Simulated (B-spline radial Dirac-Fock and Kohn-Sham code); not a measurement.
# Am⁶⁷⁺: scattering cross sections and density moments

System: Am⁶⁷⁺, configuration [Ar] 3d10.

Model: relativistic Hartree-Fock (Dirac-Fock) wave functions, averaged over the configuration. Program: a radial finite-basis atomic code.

* Sum of ⟨r⟩: 2.833 bohr
* Sum of ⟨r²⟩: 0.3982 bohr²
* Sum of ⟨1/r⟩: 667.62 per bohr
* Langevin diamagnetic susceptibility: -0.315 × 10⁻⁶ cm³/mol
* Lamb shielding (α²/3)Σ⟨1/r⟩: 11850 ppm

Coherent scattering is the Thomson cross section weighted by f₀², without anomalous dispersion; incoherent scattering is Klein-Nishina weighted by S. The Lamb formula is the non-relativistic shielding expression. Electron correlation is left out. A dash stands where the photon energy is too low for the approximation behind that column; near and below the binding energies the other columns are rough too.

```
hν (keV)  coherent (b)  incoherent (b)  incoherent per electron (b)
       1         521.2               –                            –
       2         520.1               –                            –
      10         487.9               –                            –
      20         406.1               –                            –
      30         314.0               –                            –
      50         181.1           5.290                        0.189
     200         22.45           8.811                        0.315
     500         4.440           7.414                        0.265
```

Incoherent scattering overtakes coherent scattering between 200 and 500 keV.

Values without a named source are computed, but for edge energies of neutral atoms, which are taken from tables.
